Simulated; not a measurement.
`CO[Si](C)(O)Cl` and `CO[Si](C)(O)F` differ in one element.

PBE0-D4/def2-TZVP geometries, multiplicity 1. Each molecule was computed in one conformer, which needn't be the lowest.

| property | `CO[Si](C)(O)Cl` |
| --- | --- |
| HOMO–LUMO gap (PBE0/def2-TZVPP) / eV | 9.32 |
| size of the dipole moment (PBE/def2-TZVPP) / D | 1.33 |
| HOMO energy (ωB97M-V/def2-TZVPP) / eV | -10.83 |
| size of the dipole moment (ωB97M-V/def2-TZVPP) / D | 1.39 |
| LUMO energy (ωB97M-V/def2-TZVPP) / eV | 2.32 |
| HOMO energy (PBE0/def2-TZVPP) / eV | -8.46 |

Question: What does the change do to each property? (An estimate is asked.)

Answer: The calculation gave: 
```tsv
property	`CO[Si](C)(O)F`	shift
HOMO–LUMO gap (PBE0/def2-TZVPP) / eV	9.35	0.03
size of the dipole moment (PBE/def2-TZVPP) / D	1.37	0.04
HOMO energy (ωB97M-V/def2-TZVPP) / eV	-10.86	-0.03
size of the dipole moment (ωB97M-V/def2-TZVPP) / D	1.46	0.07
LUMO energy (ωB97M-V/def2-TZVPP) / eV	2.33	0.01
HOMO energy (PBE0/def2-TZVPP) / eV	-8.46	0.00
```

Dipoles are sizes alone; their direction can turn.

Positive LUMOs are unbound, so they and the gaps depend on the basis.

Wall-clock times of runs on species here (13 atoms): PBE0-D4/def2-TZVPP single point (2 runs), 1.9 to 3.6 s each; wB97M-V/def2-TZVPP single point (2 runs), 2.8 to 7.5 s each; PBE0-D4/def2-TZVP relaxation (2 runs), 18 to 44 s each. They ran on one NVIDIA H100 GPU, with 2 threads of AMD EPYC 7R13. The hosts and some GPUs were shared, and the program was a development build.
